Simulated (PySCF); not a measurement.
## C₆ coefficients of unlike pairs at PBE0

Calculated with PySCF 2.14 from the dipole response of each species, C₆(A,B) = (3/π) ∫ α_A(iu) α_B(iu) du, in atomic units, from isotropic polarisabilities. For ions this is the dispersion term alone; charge-induced terms of lower order in 1/R come first.

| species | configuration | basis | relativity | α (bohr³) | C₆ (like pair) |
| --- | --- | --- | --- | --- | --- |
| Cd | [Kr] 4d10 5s2 (1S) | x2c-TZVPPall with one added diffuse shell each of s, p, d, f type (9s7p7d3f1g) | spin-free X2C | 50.27 | 454.8 |
| At | [Xe] 4f14 5d10 6s2 6p5 (2P) | x2c-TZVPPall with one added diffuse shell each of s, p, d, f type (12s8p7d4f) | spin-free X2C | 39.39 | 489.7 |
| Hg³⁺ | [Xe] 4f14 5d9 (2D) | def2-QZVPPD with the def2 core potential (60 electrons) (7s5p4d4f2g) | core potential | 5.561 | 31.95 |
| Tc⁺ | [Kr] 4d5 5s1 (7S) | aug-cc-pwCVTZ-PP with ECP28MDF (8s8p7d4f3g) | core potential | 35.78 | 265.3 |

**Question.** Estimate C₆ for Hg³⁺ with At.

**Answer.** The integral gives 109.8. The combination rule 2 C_A C_B / (C_A α_B/α_A + C_B α_A/α_B) gives 105.9 and the geometric mean 125.1.

No spin-orbit coupling is included.

The other pairs:

```tsv
pair	C₆
Hg³⁺, Cd	95.50
At, Cd	460.4
Tc⁺, Hg³⁺	76.66
Tc⁺, Cd	346.2
Tc⁺, At	356.5
```
